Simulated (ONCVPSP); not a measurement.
Building the ONCV potential for gadolinium (PBE, scalar-relativistic).

Input for ONCVPSP 4.0.1:

```
# ATOM AND REFERENCE CONFIGURATION
# atsym  z   nc   nv     iexc    psfile
  Gd 64.00    9    6        4      upf
#
#   n    l    f
    1    0    2.00
    2    0    2.00
    2    1    6.00
    3    0    2.00
    3    1    6.00
    3    2   10.00
    4    0    2.00
    4    1    6.00
    4    2   10.00
    4    3    7.00
    5    0    2.00
    5    1    6.00
    5    2    1.00
    6    0    1.00
    6    1    1.00
#
# PSEUDOPOTENTIAL AND OPTIMIZATION
# lmax
    3
#
#   l,   rc,      ep,       ncon, nbas, qcut
    0    2.25    0.00    4    7    4.60
    1    2.70    0.00    4    9    5.60
    2    0.70    0.00    4    8   12.00
    3    1.50    0.00    3    7    9.70
#
# LOCAL POTENTIAL
# lloc, lpopt,  rc(5),   dvloc0
    4    2    0.65    0.00
#
# VANDERBILT-KLEINMAN-BYLANDER PROJECTORs
# l, nproj, debl
    0    2    3.20
    1    2    2.40
    2    2    1.90
    3    3    2.20
#
# MODEL CORE CHARGE
# icmod, fcfact, rcfact
    1    0.60    0.00
#
# LOG DERIVATIVE ANALYSIS
# epsh1, epsh2, depsh
   -3.00    5.00    0.02
#
# OUTPUT GRID
# rlmax, drl
    6.00    0.01
#
# TEST CONFIGURATIONS
# ncnf
    4
# nvcnf
#   n    l    f
    6
    4    3    7.00
    5    0    2.00
    5    1    6.00
    5    2    1.00
    6    0    2.00
    6    1    0.00
#
    6
    4    3    7.00
    5    0    2.00
    5    1    6.00
    5    2    1.00
    6    0    1.00
    6    1    0.00
#
    6
    4    3    7.00
    5    0    2.00
    5    1    6.00
    5    2    1.00
    6    0    0.00
    6    1    0.00
#
    6
    4    3    6.00
    5    0    2.00
    5    1    6.00
    5    2    2.00
    6    0    2.00
    6    1    0.00
#
```

Command:

```bash
oncvpsp.x < Gd.dat > Gd.out
```

The program printed (shortened: citation, most of the input echo, consistency checks and plot data are left out):

```
[... start of the log left out ...]

    Fraction of norm inside rc  0.215519
    Optimizing pswf for qcut=   9.70 a_B^-1,  ecut=  47.00 Ha
    Residual kinetic energy error=  1.09D-02 Ha

    Energy error per electron        Cutoff
         Ha          eV             Ha
         0.01000     0.27211       47.33
         0.00100     0.02721       70.01
         0.00010     0.00272      131.38
         0.00001     0.00027      258.74

Construct Vanderbilt / Kleinmman-Bylander projectors

B matrix Hermiticity error, ll=   0
   1   2    1.4456E-04

  Orthonormal projector coefficients  1.9674E+01  1.2421E+00

B matrix Hermiticity error, ll=   1
   1   2    4.8233E-05

  Orthonormal projector coefficients  1.2735E+01  5.0929E-01

B matrix Hermiticity error, ll=   2
   1   2    1.0719E-04

  Orthonormal projector coefficients -4.1861E+02 -4.3092E+00

B matrix Hermiticity error, ll=   3
   1   2   -3.5553E-04
   1   3   -8.1701E-04
   2   3   -2.1121E-04

  Orthonormal projector coefficients -2.2319E+03 -8.0306E+00 -5.9769E+00
oncvpsp: lschvkbb ERROR   3   2 100
```

The run stopped because the bound-state solver with the separable projectors failed.

The run took about 2.2 s on one core of a shared server CPU.
